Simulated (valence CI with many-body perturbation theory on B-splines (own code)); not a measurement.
A CI+MBPT run for Ra⁵⁶⁺

Computed by relativistic CI+MBPT: four valence electrons over a frozen Dirac-Fock core [Ar] 3d10, a basis of 3 s, 3 p, 2 d, 1 f functions for each j, with the one-electron correlation potential Σ1 (screened to all orders), the two-electron term Σ2, the three-electron term Σ3, Breit, model QED; selected single and double excitations, second order for the rest, scaled by the run's own slope (own B-spline code, finite nucleus).

Command, and the settings that its task file holds:

```sh
python run_cv.py task.json out
```

```
atom Ra  Z=88  mass_number=226  rms_radius_fm=5.7211
core [Ar] 3d10
valence 4s2 4p2
avg = 1
basis = S
breit = 1
cap = 10000
capref = 1200
cscale = 1
de = 0.0
dress = 0
eps = 2e-08
extrap = 1
h = 0.27
hh = 1
l2 = 3
lcore = 6
maxit = 60
n2 = 5
natural = 1
nlev = 21
nno = [0, 0, 0, 0, 0]
nroot = 26
nsp = [3, 3, 2, 1, 0]
pt2 = 1
qed = 1
rpa = 1
s1 = 1
s2 = 1
s3 = 1
screen = 1
tol = 2e-05
whole = 1
```

It took 25 s on 1 thread of Arm Neoverse N1 (shared host).

Log. The first blocks belong to the next ion, which gives the ionisation energy. Fields: 2J, parity (1 odd), roots, reference size, generating configurations, candidates as configurations/state functions, variational space P, stored matrix elements, Davidson steps; e2 is the range of second-order energies in hartree. The first line gives the box (bohr), its intervals, the orbitals and the steps of their self-consistent field. Window is the range of levels sought, series limit the energy at which the first omitted orbital would enter, core excitation an estimate of the first excitation out of the core, left out the lowest levels not solved, and shifts from estimates the range by which levels moved from their first estimate, all in cm⁻¹.

```
rmax 2.0 intervals 55 orbitals 15 references ['4s2 4p2', '4s 4p3', '4s2 4p 4d', '4s2 4p 4f', '4p4'] scf 3 t 1.9
2J=1 par=1 roots 2 ref 23 generators 4 cand 160/224 P 113/159 nnz 0 it 0
2J=1 par=1 roots 2 ref 23 generators 9 cand 90/118 P 142/197 nnz 0 it 0
   second order: generators 11 cand 61/80 e2 -0.00000 -0.00000
reference levels 428, estimated 90, window 5659304 1/cm; series limit 14683691, core excitation 20088732
2J=0 par=0 roots 3 ref 22 generators 9 cand 116/161 P 353/535 nnz 0 it 0
2J=0 par=0 roots 3 ref 22 generators 13 cand 139/215 P 377/576 nnz 0 it 0
   second order: generators 23 cand 352/566 e2 -0.00001 -0.00000
2J=2 par=0 roots 3 ref 35 generators 5 cand 85/257 P 400/1357 nnz 0 it 2
2J=2 par=0 roots 3 ref 35 generators 12 cand 248/1011 P 420/1413 nnz 0 it 4
   second order: generators 23 cand 334/1282 e2 -0.00000 -0.00000
2J=4 par=0 roots 6 ref 55 generators 10 cand 104/480 P 539/2070 nnz 0 it 3
2J=4 par=0 roots 6 ref 55 generators 28 cand 251/1397 P 566/2198 nnz 0 it 4
   second order: generators 44 cand 299/1785 e2 -0.00000 -0.00000
2J=4 par=1 roots 7 ref 57 generators 15 cand 235/1349 P 442/1594 nnz 0 it 4
2J=4 par=1 roots 7 ref 57 generators 27 cand 361/2084 P 503/1895 nnz 0 it 5
   second order: generators 39 cand 349/2033 e2 -0.00000 -0.00000
2J=2 par=1 roots 6 ref 44 generators 15 cand 320/1310 P 399/1155 nnz 0 it 0
2J=2 par=1 roots 6 ref 44 generators 24 cand 384/1591 P 487/1454 nnz 0 it 4
   second order: generators 36 cand 365/1525 e2 -0.00000 -0.00000
2J=6 par=1 roots 4 ref 53 generators 10 cand 215/1336 P 419/1532 nnz 0 it 4
2J=6 par=1 roots 4 ref 53 generators 25 cand 352/2219 P 478/1847 nnz 0 it 4
   second order: generators 34 cand 318/2053 e2 -0.00000 -0.00000
2J=0 par=1 roots 3 ref 16 generators 8 cand 292/462 P 302/437 nnz 0 it 0
2J=0 par=1 roots 3 ref 16 generators 17 cand 291/486 P 397/589 nnz 0 it 0
   second order: generators 25 cand 315/503 e2 -0.00000 -0.00000
2J=6 par=0 roots 3 ref 40 generators 7 cand 169/1000 P 450/1907 nnz 0 it 3
2J=6 par=0 roots 3 ref 40 generators 16 cand 244/1373 P 472/2023 nnz 0 it 4
   second order: generators 28 cand 323/1959 e2 -0.00000 -0.00000
2J=8 par=1 roots 1 ref 37 generators 3 cand 187/839 P 208/762 nnz 0 it 0
2J=8 par=1 roots 1 ref 37 generators 8 cand 347/1603 P 254/965 nnz 0 it 0
   second order: generators 15 cand 374/1795 e2 -0.00000 -0.00000
2J=8 par=0 roots 1 ref 31 generators 4 cand 111/601 P 387/1408 nnz 0 it 2
2J=8 par=0 roots 1 ref 31 generators 9 cand 194/1110 P 407/1535 nnz 0 it 4
   second order: generators 15 cand 292/1737 e2 -0.00000 -0.00000
left out: unestimated 8207828, estimated 6494662, shifts from estimates -2 to 0
operators 2.2
```

The Davidson iterations converged. The settings are bad on purpose, so the numbers may not be properties of the ion.

No measured spectrum was set against this ion. As an estimate, large intervals hold to a few tenths of a per cent, small ones and those within an open d or f shell to about a per cent.

```yaml
Valence_energy: -567.8322 hartree
Ionisation_energy: "3684.2 eV (NIST: 3682 ± 5 eV (theoretical))"
Reference_configurations_for_the_orbitals: 4s2 4p2, 4s 4p3, 4s2 4p 4d, 4s2 4p 4f, 4p4
Radial_orbitals: 15
Box_radius: 2.011 bohr
Largest_variational_space: 2198
Lowest_levels: (4s^2 4p1/2^2) J=0 0.00, (4s^2 4p1/2 4p3/2) J=1 238.72, (4s^2 4p1/2 4p3/2) J=2 244.24, (4s 4p1/2^2 4p3/2) J=2 373.36, (4s 4p1/2^2 4p3/2) J=1 392.10, (4s^2 4p1/2 4d3/2) J=2 442.07, (4s^2 4p1/2 4d3/2) J=1 466.66, (4s^2 4p3/2^2) J=2 487.20, (4s^2 4p3/2^2) J=0 499.09, (4s^2 4p1/2 4d5/2) J=2 505.12, (4s^2 4p1/2 4d5/2) J=3 506.40, (4s 4p1/2^2 4d3/2) J=1 578.26, (4s 4p1/2^2 4d3/2) J=2 583.31, (4s 4p1/2 4p3/2^2) J=2 [a] 606.90 eV
```

Levels are named by their leading jj configuration (3d3/2^4 stands for four electrons in 3d with j = 3/2), which in mixed levels can hold well under half, so a name can repeat and another be missing. Letters in brackets count levels of one name in rising energy.
